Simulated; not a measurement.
Reactions of `CN[AsH]N`.

Gas-phase electronic energies from the program, PBE0-D4/def2-TZVP geometries. CCSD(T)/CBS adds triple-zeta CCSD(T) − MP2 to the extrapolated MP2 energy (def2 sets, frozen cores). This one scheme is used for every species, atoms too. Open shells (•) are unrestricted, without spin–orbit coupling. Spin–orbit coupling would lower the free atoms: a little for C. def2 core potentials past Kr. Bonds to As, Te are less sure, by a few kJ/mol each and by 10 to 20 or more in all where they break to atoms, as the def2 sets lack core-valence functions. Scalar relativity is left out up to krypton. Each species was taken in one conformer, which may not be the lowest.

```
                                   reaction  CCSD/CBS(def2) (kcal/mol)
        `CN[AsH]N` → As• + C• + 7 H• + 2 N•                      844.5
`CN[AsH]N` + SiH₄ → `N[AsH][SiH3]` + CH₃NH₂                       -9.7
 `CN[AsH]N` + H₂Te → `N[AsH][TeH]` + CH₃NH₂                      -19.7
    `CN[AsH]N` + `CC` → `CC[AsH]N` + CH₃NH₂                        0.8
        `CN[AsH]N` + H₂O → `CN[AsH]O` + NH₃                       -7.9
        `CN[AsH]N` + CH₄ → `CN[AsH]C` + NH₃                        0.6
      `CN[AsH]N` + BH₃ → `B[AsH]N` + CH₃NH₂                       -9.8
      `CN[AsH]N` + H₂O → `N[AsH]O` + CH₃NH₂                       -5.5
      `CN[AsH]N` + H₂S → `N[AsH]S` + CH₃NH₂                      -11.2
```

**Question.** Give the CCSD(T)/CBS values in the same order. (Estimate.)

**Answer.** The program gave: 858.8, -9.4, -19.9, 0.9, -8.1, 0.7, -9.9, -5.2, -11.2 kcal/mol.

Largest T1 diagnostic: 0.014, for `B[AsH]N`.

Wall-clock times of runs on species here (3 to 12 atoms): PBE0-D4/def2-TZVP relaxation (18 runs), 0.6 to 47 s each; PBE0-D4/def2-TZVP vibrational analysis (15 runs), 0.8 s to 2.5 min each. They ran on 2 to 4 threads of various AMD EPYC and Arm Neoverse processors (where recorded). Some hosts were shared, so the times are rough. The program was a development build.
